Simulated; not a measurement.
Calculated with an electronic-structure code (gas phase, PBE0-D4/def2-TZVP geometries, no zero-point term in ΔE). CBS: MP2 limit from def2 TZ/QZ plus the TZ coupled-cluster correction, frozen cores. This one scheme is used for every species. Functionals use def2-TZVPP. For Ge outer-core shells are correlated without core-valence functions, which leaves a few kJ/mol of doubt a bond. Scalar relativity is left out up to krypton. One conformer a species, not always the lowest.

Reaction (ligand exchange at a Ge–F bond): `[F][GeH2][CH2]Cl` + NH₃ → `[NH2][GeH2][CH2]Cl` + H–F

```json
{"level": "PBE0", "ΔE (kJ/mol)": "54.7"}
{"level": "HF/def2-TZVPP", "ΔE (kJ/mol)": "68.1"}
```

(1) What does CCSD(T)/CBS give? (An estimate is asked.)

Largest T1 diagnostic among the species: 0.011.

## Answers

(1) Computed: +47.9 kJ/mol. The listed levels differ from it by 6.8, 20.2 kJ/mol.

From PBE to PBE0 (25 % exact exchange), in def2-TZVPP and without D4, ΔE moves by −3.1 kJ/mol. The D4 term adds −6.4 kJ/mol with B3LYP and −3.6 kJ/mol with PBE0; it sums over pairs of atoms, weighted by their polarisabilities, and B3LYP, whose exchange is more repulsive, gets the larger term. In def2-TZVPP, CCSD(T) changes the Hartree–Fock value by −19.1 kJ/mol (the triples alone add −2.1 kJ/mol) and MP2 changes it by −22.5 kJ/mol.

B3LYP here is the variant with VWN-RPA as its local correlation; programs differ in this.

CCSD(T)/CBS has its own doubt, a few kJ/mol and more with outer-core shells, so smaller differences from it don't rank the levels.

Wall times of runs on species here (2 to 10 atoms): PBE0-D4/def2-TZVPP single point (4 runs), 0.15 to 3.2 s each; CCSD(T)/def2-TZVPP single point (4 runs), 0.25 s to 2.6 min each. They ran on 2 to 4 threads of AMD EPYC 7R13 or Arm Neoverse V1 (where recorded). Some hosts were shared, so the times are rough. The program was a development build.
